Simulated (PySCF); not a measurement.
Method: M06-2X/def2-TZVP // B3LYP-D3(BJ)/def2-SVP run with PySCF. Isolated molecules, 0 K electronic values unless said otherwise. Delta-SCF ions had no search for a lower state. Excitations are Tamm–Dancoff values on a coarser integration grid. The basis has no diffuse functions, so Rydberg states are missing or too high.

Reference species (SMILES): `Cc1ccc([SiH3])c2ccsc12` (neutral, multiplicity 1).

```yaml
HOMO: -7.38 eV
vertical ionisation energy (Delta-SCF): 8.19 eV
LUMO: -0.39 eV
T1 excitation (TDA): 3.61 eV
```

Changed species: `c1([SiH3])cccc2c1sc(c2)C`.

### Question
Predict the effect on the HOMO, vertical ionisation energy (Delta-SCF), LUMO and T1 excitation (TDA).

### Answer
the HOMO stays essentially unchanged; the vertical ionisation energy (Delta-SCF) decreases by 0.03 eV, to 8.16 eV; the LUMO increases by 0.18 eV, to -0.21 eV; the T1 excitation (TDA) increases by 0.09 eV, to 3.70 eV.
